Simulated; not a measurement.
Cf94+, configuration [He] 2s2 (the NIST ground configuration). All-electron calculation, non-relativistic Kohn-Sham, LB94 model potential, spin-polarised, spherical densities, point nucleus; relativity is left out, which matters for an element this heavy. Program: a radial shooting solver on a logarithmic mesh with Libxc functionals.

Normalised radial functions P(r) = r R(r), r in bohr:

```
   r/bohr * 1s, o 2s (the largest magnitude, 7.26, reaches the edge; | marks zero, & curves that meet)
0.0008291                             | o  *
0.0009966                             | o   *
 0.001208                             |  o    *
 0.001463                             |  o     *
 0.001773                             |   o      *
 0.002148                             |   o        *
 0.002603                             |    o        *
 0.003129                             |     o          *
 0.003791                             |     o            *
 0.004593                             |      o             *
 0.005566                             |       o              *
 0.006744                             |       o                *
 0.008171                             |       o                 *
 0.009901                             |       o                  *
   0.0119                             |      o                   *
  0.01442                             |    o                   *
  0.01747                             |  o                   *
  0.02117                            o|                  *
  0.02565                        o    |              *
  0.03108                    o        |          *
  0.03736                 o           |      *
  0.04527              o              |   *
  0.05485             o               | *
  0.06646              o              |*
  0.08053                 o           *
  0.09758                     o       *
   0.1173                        o    *
   0.1421                           o *
   0.1722                            o*
   0.2086                             &
```

1s: eigenvalue -127687 eV, 0 radial nodes, <r> = 0.0154 bohr, 90 % of the charge inside 0.0273 bohr. 2s: eigenvalue -31198 eV, 1 radial node at r = 0.0205 bohr, <r> = 0.0622 bohr, 90 % of the charge inside 0.0947 bohr.

Time and hardware: the run behind this took 0.06 s of wall time on one thread (processor not recorded).
